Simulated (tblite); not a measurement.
C₆H₂₁BN₃P.
Cartesian coordinates in Å at the GFN2-xTB level; atoms count from 1:
```
atom  x, y, z in Å
B1    -0.2052    0.0704    2.4044
P2    -0.0039    0.0165    0.4918
N3     0.7594   -1.3603   -0.1290
C4     0.8285   -1.6741   -1.5384
C5     1.7878   -1.9966    0.6625
N6    -1.4741   -0.0983   -0.3725
C7    -2.3511    1.0496   -0.2102
C8    -2.2067   -1.3353   -0.1596
N9     0.5973    1.4245   -0.2279
C10    0.6150    1.6597   -1.6538
C11    1.5361    2.2347    0.5140
H12   -0.8880    1.0338    2.5815
H13   -0.7717   -0.9536    2.6423
H14    0.8570    0.1494    2.9339
H15   -0.0060   -1.2072   -2.0548
H16    1.7685   -1.3346   -1.9902
H17    0.7623   -2.7583   -1.6736
H18    1.6736   -1.6880    1.6989
H19    2.7957   -1.7328    0.3181
H20    1.6812   -3.0844    0.6020
H21   -2.9003    1.0198    0.7369
H22   -1.7647    1.9647   -0.2415
H23   -3.0738    1.0602   -1.0300
H24   -1.5164   -2.1752   -0.1632
H25   -2.9270   -1.4612   -0.9721
H26   -2.7521   -1.3361    0.7903
H27    1.5891    1.4222   -2.0984
H28    0.4018    2.7149   -1.8531
H29   -0.1518    1.0538   -2.1288
H30    1.2956    3.2946    0.3841
H31    2.5700    2.0766    0.1828
H32    1.4588    1.9822    1.5688
```

Level: GFN2-xTB in tblite, geometry and Hessian alike; calculated harmonic values, unscaled, isolated species. Against measured fundamentals such values can be off by several per cent, at times by over 20. Modes of hydrogen on boron can be 10 to 20 % off. One conformer, not necessarily the lowest.

Harmonic wavenumbers (cm⁻¹): 40.4, 69.2, 79.1, 102.1, 119.7, 145.7, 147.2, 182.0, 184.3, 192.6, 209.1, 220.4, 223.6, 228.9, 239.0, 276.2, 277.1, 294.7, 319.3, 337.6, 346.4, 385.8, 394.7, 429.5, 525.8, 673.2, 673.7, 725.3, 766.8, 781.1, 976.7, 980.1, 999.4, 1040.6, 1041.8, 1045.6, 1082.8, 1094.3, 1094.6, 1096.5, 1122.7, 1124.7, 1141.3, 1179.3, 1210.7, 1214.7, 1224.5, 1237.3, 1242.3, 1257.6, 1263.6, 1396.5, 1404.5, 1407.3, 1411.6, 1412.8, 1417.0, 1459.9, 1470.1, 1471.2, 1475.7, 1479.7, 1488.8, 1491.2, 1496.5, 1496.7, 1503.3, 1505.3, 1512.2, 2411.9, 2420.1, 2451.6, 2892.9, 2894.3, 2896.4, 2900.2, 2920.4, 2923.1, 2940.6, 2941.3, 2944.3, 2945.4, 2963.3, 2967.0, 3037.4, 3038.0, 3039.5, 3040.2, 3040.5, 3046.3.

A = 971.7, B = 942.4, C = 768.6 MHz; mass 177.157 u (most abundant isotopes); point group Cs, symmetry number 1.

Problem. Zero-point energy?

Solution. Half the sum of the wavenumbers: 60108 cm⁻¹ = 719.06 kJ/mol.

Problem. Give the ideal-gas entropy at 500 K and 1 bar in the rigid-rotor, harmonic-oscillator model (classical rotation).

Solution. Translation 184.17, rotation 134.07, vibration 383.52: S = 701.8 J/(mol K).

Problem. And Cp and H(500 K) − H(0)?

Solution. Cp = 382.72 J/(mol K), of which vibrations give 349.46 (their classical limit is 90 R = 748.3); H(500 K) − H(0) = 112.72 kJ/mol without the zero-point energy, 96.09 from vibrations.

Problem. Which modes carry the vibrational entropy at 500 K?

Solution. 40.4 cm⁻¹: 26.21; 69.2 cm⁻¹: 21.75; 79.1 cm⁻¹: 20.64; 102.1 cm⁻¹: 18.53; 119.7 cm⁻¹: 17.22; 145.7 cm⁻¹: 15.60 J/(mol K); the other 84 give 263.58 together.

Problem. How do the functions run with temperature in this model?

Solution. 
```json
{"T (K)": "50", "S (J/(mol K))": "261.8", "Cp (J/(mol K))": "71.2", "H − H(0) (kJ/mol)": "2.35", "G − H(0) (kJ/mol)": "-10.74", "ln q(vib)": "0.77"}
{"T (K)": "100", "S (J/(mol K))": "329.6", "Cp (J/(mol K))": "129.5", "H − H(0) (kJ/mol)": "7.41", "G − H(0) (kJ/mol)": "-25.55", "ln q(vib)": "2.89"}
{"T (K)": "298.15", "S (J/(mol K))": "536.9", "Cp (J/(mol K))": "262.6", "H − H(0) (kJ/mol)": "47.30", "G − H(0) (kJ/mol)": "-112.77", "ln q(vib)": "13.28"}
{"T (K)": "373.15", "S (J/(mol K))": "600.8", "Cp (J/(mol K))": "309.1", "H − H(0) (kJ/mol)": "68.74", "G − H(0) (kJ/mol)": "-155.46", "ln q(vib)": "17.00"}
{"T (K)": "750", "S (J/(mol K))": "879.5", "Cp (J/(mol K))": "494.6", "H − H(0) (kJ/mol)": "223.28", "G − H(0) (kJ/mol)": "-436.37", "ln q(vib)": "34.08"}
{"T (K)": "1000", "S (J/(mol K))": "1033.0", "Cp (J/(mol K))": "571.5", "H − H(0) (kJ/mol)": "357.14", "G − H(0) (kJ/mol)": "-675.90", "ln q(vib)": "44.24"}
```

q(vib) and H(0) count from the zero-point level.

Hindered rotation and anharmonicity are outside this model. Other conformers, if any are populated, would add a mixing term that is left out.

Run time: the GFN2-xTB harmonic vibrations run behind this (32 atoms in its input) took 2.4 s of wall time on one thread of Arm Neoverse V1, with a peak memory of 0.19 GiB. The host was shared with other jobs, which can slow a run.
